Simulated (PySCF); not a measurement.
Ga, charge +1, singlet. Base run: M062X/aug-cc-pVDZ (PySCF).

PySCF was given this input:
```python
from pyscf import gto, scf, dft

mol = gto.Mole()
mol.atom = '''
    Ga    0.00000000    0.00000000    0.00000000
'''
mol.basis = 'aug-cc-pvdz'
mol.charge = 1
mol.verbose = 4
mol.build()

mf = dft.RKS(mol)
mf.xc = 'm062x'
mf.kernel()
```

Variants of this job, named by their change:

```csv
change,ΔE vs base (eV),<S^2>,SCF cycles,outcome
base,0.00,0.000,6,converged
charge = 0; multiplicity = 2,-5.88,0.755,7,converged
charge = 1; multiplicity = 3,5.86,2.000,7,converged
charge = 1; multiplicity = 5; reference = restricted open-shell,-,-,50,not converged
charge = 3; multiplicity = 1,50.81,0.000,5,converged
charge = 1; multiplicity = 5,30.44,6.000,50,converged
reference = unrestricted,0.00,0.000,6,converged
charge = 1; multiplicity = 3; reference = restricted open-shell,5.86,2.000,7,converged
charge = 2; multiplicity = 2,20.23,0.750,6,converged
charge = 0; multiplicity = 2; reference = restricted open-shell,-5.85,0.750,8,converged
charge = 2; multiplicity = 4,46.99,3.750,29,converged
```

Open shells are given as the SCF converged; they aren't shown to be the lowest states, and a large step between rows can be another state.

All states are at the same geometry, so the differences are vertical. Another spin state of an ion may lie lower. Anions depend strongly on diffuse functions, and one that lies above the neutral species isn't bound at this level. A row whose <S^2> is well above S(S+1) is a mixture of spin states.
